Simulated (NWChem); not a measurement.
BPH6; SMILES of its parts B.P

```xyz
8

B      0.0000     0.0000    -1.3637
H      0.7627     0.9071    -1.6541
H      0.4043    -1.1141    -1.6541
H     -1.1670     0.2069    -1.6541
P      0.0000     0.0000     0.5579
H      1.2305    -0.2182     1.2255
H     -0.8042    -0.9566     1.2255
H     -0.4263     1.1748     1.2255
```
Atoms are numbered in this order, from 1.

All runs use the structure optimised with PBE0/def2-SVP.

 Unshifted, non-relativistic core excitations; the lowest 4 roots alone, so stronger bands may lie above.

Task: List the first P K-edge excitations from PBE0/6-311G** (spherical d), restricted-window TDA (NWChem).

Result: 
```
state  energy (eV)  dipole oscillator strength           leading excitation (squared amplitude)
-----  -----------  --------------------------  -----------------------------------------------
S1          2100.2                      0.0045  1s of atom 5 or its equivalents → LUMO+1 (0.96)
S2          2100.2                      0.0045  1s of atom 5 or its equivalents → LUMO+2 (0.96)
S3          2100.7                      0.0012    1s of atom 5 or its equivalents → LUMO (0.97)
S4          2101.4                      0.0002  1s of atom 5 or its equivalents → LUMO+3 (0.97)
```
